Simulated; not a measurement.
Values are calculated unless marked as measured or tabulated.
All-electron atom: Bh2+ in [Rn] 5f14 6d4 7s0.5 7d0.5 (fractional occupations, a model configuration). Code: a radial shooting solver on a logarithmic mesh with Libxc functionals. Model: Dirac Kohn-Sham, PBE, spin-unpolarised, spherical densities, finite nucleus; open shells are shared between the two j in proportion to 2j + 1; Fermi nuclear charge, rms radius 5.97 fm (estimated from 0.836 A^(1/3) + 0.57 fm).

Spin-orbit splittings of the eigenvalues, e(l+1/2) - e(l-1/2), with zeta = 2 splitting/(2l+1) and mean radii in bohr:

| shell | occ. | splitting (eV) | zeta (eV) | <r> j=l-1/2 | <r> j=l+1/2 |
|---|---|---|---|---|---|
| 2p | 6 | 8390 | 5594 | 0.03454 | 0.04705 |
| 3p | 6 | 2007 | 1338 | 0.1074 | 0.1297 |
| 3d | 10 | 362.3 | 144.9 | 0.1108 | 0.1171 |
| 4p | 6 | 561.0 | 374.0 | 0.2446 | 0.2859 |
| 4d | 10 | 94.87 | 37.95 | 0.2780 | 0.2894 |
| 4f | 14 | 27.35 | 7.813 | 0.2696 | 0.2749 |
| 5p | 6 | 154.1 | 102.8 | 0.5080 | 0.5920 |
| 5d | 10 | 22.33 | 8.933 | 0.6345 | 0.6613 |
| 5f | 14 | 4.091 | 1.169 | 0.8203 | 0.8422 |
| 6p | 6 | 27.88 | 18.59 | 1.144 | 1.390 |
| 6d | 4 | 2.053 | 0.8213 | 1.882 | 1.996 |
| 7d | 0.5 | 0.2642 | 0.1057 | 5.303 | 5.490 |

Cost: the run behind this took 0.23 s (wall time) on one thread (processor not recorded).
